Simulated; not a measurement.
`[InH2][BH]C1=CC1` + `[NH2][GaH][OH]` → `[OH][GaH][NH][InH2]` + `BC1=CC1`  (cleavage of the In–B bond)

Computed with an electronic-structure code on PBE0-D4/def2-TZVP structures; ΔE is electronic, products minus reactants. CCSD(T)/CBS is the MP2 limit (def2-TZVPP, def2-QZVPP) plus CCSD(T) − MP2 in def2-TZVPP, frozen cores. DFT in def2-TZVPP. HSE06 is defined as in plane-wave codes. def2 core potentials past Kr. For Ga, In outer-core shells are correlated without core-valence functions, which leaves a few kJ/mol of doubt a bond. Scalar relativity is left out up to krypton. One conformer a species, not always the lowest.

```
        level  ΔE (kJ/mol)
      ωB97M-V        -29.2
        HSE06        -22.1
 MP2/def2-SVP        -42.4
MP2/CBS(def2)        -33.0
```

Q: What does CCSD(T)/CBS give? (Best estimate.)

A: the program gave: -33.9 kJ/mol. The listed levels differ from it by 4.7, 11.8, -8.5, 0.9 kJ/mol.

Largest T1 diagnostic among the species: 0.016.

Leaving LDA and LC-ωPBE aside and taking each functional with its dispersion term where it has one, the values, not all of them listed here, spread over 14.5 kJ/mol, from B2PLYP to PBE0-D4. LDA lies +3.6 kJ/mol from PBE without D4. From r2SCAN to r2SCAN0 (25 % exact exchange), in def2-TZVPP and without D4, ΔE moves by +3.3 kJ/mol.

CCSD(T)/CBS has its own doubt, a few kJ/mol and more with outer-core shells, so smaller differences from it don't rank the levels.

Wall times of runs on species here (7 to 11 atoms): PBE0-D4/def2-TZVPP single point (4 runs), 1.6 to 3.9 s each; B97M-V/def2-TZVPP single point (4 runs), 3.8 to 12 s each; MP2/def2-QZVPP single point (4 runs), 12 to 30 s each; CCSD(T)/def2-TZVPP single point (4 runs), 26 s to 4.1 min each. They ran on 2 to 4 threads of various Arm Neoverse and Intel Xeon processors (where recorded). Some hosts were shared, and the program was a development build.
